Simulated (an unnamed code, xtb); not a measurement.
One start, two levels: ZrOF2, start shape: trigonal planar.

```xyz
4

Zr    -0.0021     0.0291    -0.0267
O     -0.1217     1.6971    -1.5577
F     -1.9325    -0.5012     1.3423
F      2.0563    -1.2249     0.2421
```
Charge 0, spin multiplicity 1.

With GFN2-xTB in xtb 6.7.1 the first stationary point (first-order saddle, 74i cm⁻¹; C2v, trigonal planar, probably held by the symmetry of the start) lies 392.1 kJ/mol below the start; after following the imaginary mode down by a further 4.43 kJ/mol, the intended bonds are there, in a shape that is pyramidal, angles summing to 337°; point group Cs.

Q: What does PBE-D3(BJ)/def2-TZVP with def2 ECPs, restricted (unnamed code) give from the same start?

A: The same connectivity: the first stationary point (first-order saddle, 95i cm⁻¹; C2v, trigonal planar, probably held by the symmetry of the start) lies 552.4 kJ/mol below the start; after following the imaginary mode down by a further 6.96 kJ/mol, the intended bonds are there, in a shape that is pyramidal, angles summing to 338°; point group Cs.
Bonds (Å): Zr1–O2 1.757, Zr1–F3 1.945, Zr1–F4 1.945; angles (°): O2–Zr1–F3 110.3, O2–Zr1–F4 110.3, F3–Zr1–F4 117.9.  Bonds are judged by distance (1.2 times the sum of covalent radii, 1.32 for bridging hydrogen, 1.5 where pieces are held stiffly; atoms across a flat four-ring of two O, N, S or halogen bridges, and doubly bridged s-block atoms, are not joined).
